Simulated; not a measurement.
Species: the tin ion Sn3+. Configuration: [Kr] 4d9 5s2 (not the ground configuration). All-electron calculation, Dirac Kohn-Sham, PBE, spin-unpolarised, spherical densities, finite nucleus; open shells are shared between the two j in proportion to 2j + 1; Fermi nuclear charge, rms radius 4.6519 fm. Program: a radial shooting solver on a logarithmic mesh with Libxc functionals.

Radial electron density D(r) = 4 pi r^2 rho(r):

r (bohr),D(r) (e/bohr)
0.001764,4.209
0.002021,5.284
0.002334,6.696
0.002674,8.337
0.003064,10.33
0.003538,12.88
0.004054,15.76
0.004681,19.35
0.005363,23.28
0.006194,28.02
0.007097,33.00
0.00813,38.35
0.00939,44.26
0.01076,49.81
0.01242,55.31
0.01423,59.75
0.01644,63.23
0.01883,65.02
0.02158,65.20
0.02492,63.74
0.02855,61.26
0.03297,58.40
0.03777,56.58
0.04362,56.78
0.04998,59.70
0.05726,65.18
0.06613,72.55
0.07576,78.87
0.0875,82.31
0.1002,80.83
0.1158,74.41
0.1326,66.11
0.152,59.23
0.1755,56.85
0.2011,59.82
0.2322,65.33
0.266,67.81
0.3072,63.30
0.352,52.23
0.4033,38.34
0.4657,26.32
0.5336,20.89
0.6162,20.81
0.706,22.66
0.8153,22.95
0.9341,20.36
1.07,15.88
1.236,10.88
1.416,7.117
1.635,4.441
1.874,2.862
2.164,1.774
2.479,1.057
2.84,0.5593
3.28,0.2389
3.758,0.08674
4.34,0.02266
4.972,0.004745
5.742,0.0006348

D(r) has 4 maxima, at r = 0.0204, 0.0896, 0.264, 0.771 bohr, and minima at 0.0403, 0.173, 0.573 bohr, inside which lie 2.04, 11.18, 29.04 electrons.

The calculation behind this needed 0.12 s (wall time) on one thread (processor not recorded).
